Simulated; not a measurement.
Reactions of `[SiH3]B1NC1[SeH]`.

Isolated molecules relaxed with PBE0-D4/def2-TZVP; ΔE leaves out vibrations. CCSD(T)/CBS is the MP2 limit (def2-TZVPP, def2-QZVPP) plus CCSD(T) − MP2 in def2-TZVPP, frozen cores. This one scheme is used for every species. DFT in def2-TZVPP. B3LYP here is the variant with VWN-RPA as its local correlation; programs differ in this. For Se outer-core shells are correlated without core-valence functions, which leaves a few kJ/mol of doubt a bond. Scalar relativity is left out up to krypton. Each species was taken in one conformer, which may not be the lowest.

```tsv
reaction	CCSD(T)/CBS(def2) (kJ/mol)
`[SiH3]B1NC1[SeH]` + acetylene → `C#C[SeH]` + `[SiH3]B1CN1`	13
`[SiH3]B1NC1[SeH]` + `BF` → `FB[SeH]` + `[SiH3]B1CN1`	-105
`[SiH3]B1NC1[SeH]` + `C#CF` → `FC#C[SeH]` + `[SiH3]B1CN1`	?
`[SiH3]B1NC1[SeH]` + `F[SiH2]O[SiH3]` → `F[SiH]([SeH])O[SiH3]` + `[SiH3]B1CN1`	-98
`[SiH3]B1NC1[SeH]` + `N[SiH2][AlH2]` → `N[SiH2][AlH][SeH]` + `[SiH3]B1CN1`	-165
`[SiH3]B1NC1[SeH]` + `C=C(F)[SiH3]` → `C=C(F)[SiH2][SeH]` + `[SiH3]B1CN1`	?
```

Problem. Fill in the missing values. (An estimate is asked.)

Solution. The program gave: `[SiH3]B1NC1[SeH]` + `C#CF` → `FC#C[SeH]` + `[SiH3]B1CN1`: +17.5 kJ/mol; `[SiH3]B1NC1[SeH]` + `C=C(F)[SiH3]` → `C=C(F)[SiH2][SeH]` + `[SiH3]B1CN1`: -95.3 kJ/mol.

Largest T1 diagnostic: 0.014, for `[SiH3]B1CN1`.

Wall times of runs on species here (4 to 11 atoms): PBE0-D4/def2-TZVPP single point (14 runs), 0.3 to 6.5 s each; PBE0-D4/def2-TZVP vibrational analysis (12 runs), 2.1 s to 2.4 min each. They ran on 2 to 4 threads of various AMD EPYC and Arm Neoverse processors (where recorded). Some hosts were shared with other jobs. The program was a development build.
